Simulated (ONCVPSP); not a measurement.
**Cutoff test, Nd (Z = 60), ONCV**

Nd, optimised norm-conserving Vanderbilt (ONCV), made with ONCVPSP 4.0.1 (PBEsol, scalar-relativistic). Core [Xe], reference 4f4 6s2. Waves: 6s: rc 3.40 bohr, ncon 4, nbas 8, qcut 1.8 1/bohr, 3 projectors, debl 1.4 Ha; p scattering state at 0.21 Ha: rc 3.60 bohr, ncon 3, nbas 6, qcut 2.7 1/bohr, 2 projectors, debl 1.3 Ha; d scattering state at 0.03 Ha: rc 3.00 bohr, ncon 3, nbas 8, qcut 3.2 1/bohr, 2 projectors, debl 1.1 Ha; 4f: rc 1.55 bohr, ncon 4, nbas 8, qcut 12.2 1/bohr, 2 projectors, debl 1.4 Ha. Local part: polynomial inside 1.25 bohr (lpopt 5, dvloc0 0 Ha). Core correction: none.

In the p channel the program set the typed energies aside and used 0.050, 1.350 Ha. In the d channel the program set the typed energies aside and used -0.071, 1.029 Ha.

Task: For each optimised wave give the share of its norm inside rc, the residual kinetic energy above qcut (Ha) and the cutoffs (Ha) for errors of 10, 1, 0.1 and 0.01 mHa per electron.

Result:

```json
{"wave": "6s", "norm inside rc": "0.266", "residual KE": "4.7e-04", "10 mHa": "0.7", "1 mHa": "1.5", "0.1 mHa": "3.3", "0.01 mHa": "10.4"}
{"wave": "s projector 2", "norm inside rc": "0.190", "residual KE": "1.9e-01", "10 mHa": "3.9", "1 mHa": "9.2", "0.1 mHa": "16.2", "0.01 mHa": "18.6"}
{"wave": "s projector 3", "norm inside rc": "0.215", "residual KE": "4.8e-01", "10 mHa": "20.8", "1 mHa": "26.2", "0.1 mHa": "32.0", "0.01 mHa": "43.3"}
{"wave": "p projector 1", "norm inside rc": "0.298", "residual KE": "4.4e-05", "10 mHa": "0.6", "1 mHa": "1.8", "0.1 mHa": "3.2", "0.01 mHa": "9.7"}
{"wave": "p projector 2", "norm inside rc": "0.212", "residual KE": "1.1e-02", "10 mHa": "3.5", "1 mHa": "12.1", "0.1 mHa": "23.4", "0.01 mHa": "53.2"}
{"wave": "d projector 1", "norm inside rc": "0.512", "residual KE": "6.2e-04", "10 mHa": "3.6", "1 mHa": "5.1", "0.1 mHa": "18.0", "0.01 mHa": "37.4"}
{"wave": "d projector 2", "norm inside rc": "0.173", "residual KE": "5.9e-03", "10 mHa": "4.8", "1 mHa": "7.8", "0.1 mHa": "24.2", "0.01 mHa": "37.8"}
{"wave": "4f", "norm inside rc": "0.806", "residual KE": "4.7e-05", "10 mHa": "49.7", "1 mHa": "57.5", "0.1 mHa": "64.9", "0.01 mHa": "not reached"}
{"wave": "f projector 2", "norm inside rc": "0.155", "residual KE": "1.9e-06", "10 mHa": "50.1", "1 mHa": "58.9", "0.1 mHa": "65.6", "0.01 mHa": "70.7"}
```

The occupied waves need 57 Ha and 65 Ha for 1 and 0.1 mHa. Note: ghosts flagged at negative energy: s at -91.2 eV, p at -87.8 eV; GHOST(+) flagged for p at 47.4 eV, s at 70.6 eV, d at 101.2 eV. A true bound ghost makes a file unfit for plane-wave use. Tests left out (the all-electron energies of this program are off by 10 to 40 meV for near-neutral 4f atoms).

The ONCVPSP run behind this took 6.6 s (wall time) on one thread (processor not recorded).
